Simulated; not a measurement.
H₅Si₂, charge +1, singlet, geometry from GFN2-xTB (a state made from the parent by changing its charge). Base run: MP2/def2-SV(P).

Input for the program:
Input:
```yaml
crystal:
  periodic: [false, false, false]
  atoms:
    - {symbol: Si, position_ang: [1.20131060, -0.11544258, 0.00821553]}
    - {symbol: Si, position_ang: [-1.17143980, 0.11139830, -0.00823575]}
    - {symbol: H, position_ang: [2.21447834, 0.94473176, -0.05517017]}
    - {symbol: H, position_ang: [2.01320866, -1.33658143, 0.08765646]}
    - {symbol: H, position_ang: [-1.60817165, -0.39057176, 1.29783163]}
    - {symbol: H, position_ang: [-1.41311484, 1.54689571, -0.19378353]}
    - {symbol: H, position_ang: [-1.62459183, -0.70785428, -1.13625118]}
basis:
  gaussian:
    orbitals: def2-SV_P_.json
total_charge: 1
magnetization: {spin_polarized: false}
correlation: {method: mp2}
```
The basis file holds def2-SV(P) in the JSON format of the Basis Set Exchange.

The base run was repeated with changes; each row names its change, and settings that it needs were set with it.

| change | ΔE vs base (kcal/mol) | MP2 correlation (Eh) | basis functions |
|---|---|---|---|
| base | 0.000 | -0.14310 | 46 |
| method = rpa | -35.39 | - | 46 |
| lower_state_search = off | 0.000 | -0.14310 | 46 |
| method = ccsd_t | -29.27 | -0.14310 | 46 |
| electrons = all | ? | ? | 46 |
| method = bccd | ? | -0.14310 | 46 |
| accuracy = high | -0.001 | -0.14310 | 46 |
| electrons = outside_noble_gas | 0.000 | -0.14310 | 46 |
| reference functional = pbe0 | ? | - | 46 |
| fitting = cc-pVTZ-JKFIT (mean field), cc-pVTZ-RIFIT (correlation) | 0.032 | -0.14307 | 46 |

Some entries are withheld; supply them.


- electrons = all, ΔE vs base (kcal/mol): -9.87
- electrons = all, MP2 correlation (Eh): -0.15884
- method = bccd, ΔE vs base (kcal/mol): -26.14
- reference functional = pbe0, ΔE vs base (kcal/mol): -2.83
